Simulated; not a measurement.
Question: Rn I, configuration [Rn] (the NIST ground configuration). All-electron calculation, scalar-relativistic Kohn-Sham, r2SCAN, spin-polarised, spherical densities, finite nucleus; meta-GGA in the generalised Kohn-Sham scheme; Fermi nuclear charge, rms radius 5.6915 fm. Program: a radial shooting solver on a logarithmic mesh with Libxc functionals. Some entries of the table are withheld. Estimate them.

orbital  occ.  eigenvalue (eV)  r(max) (bohr)
1s          2        -98668.93       0.009126
2s          2        -18000.72        0.05340
2p          6        -15265.89        0.04490
3s          2        -4427.834         0.1506
3p          6        -3651.415         0.1518
3d         10        -2904.692         0.1240
4s          2        -1063.377         0.3374
4p          6        -808.1500         0.3574
4d         10        -525.9474            (1)
4f         14        -218.9354         0.3216
5s          2        -205.0604         0.7209
5p          6        -130.6782         0.8008
5d         10         -47.3502            (2)
6s          2         -22.5220          1.655
6p          6          -8.0465          2.062

Answer: 
(1) 4d r(max) (bohr): 0.3621
(2) 5d r(max) (bohr): 0.9337

Timing: the run behind this needed 0.26 s of wall time on one thread (processor not recorded).
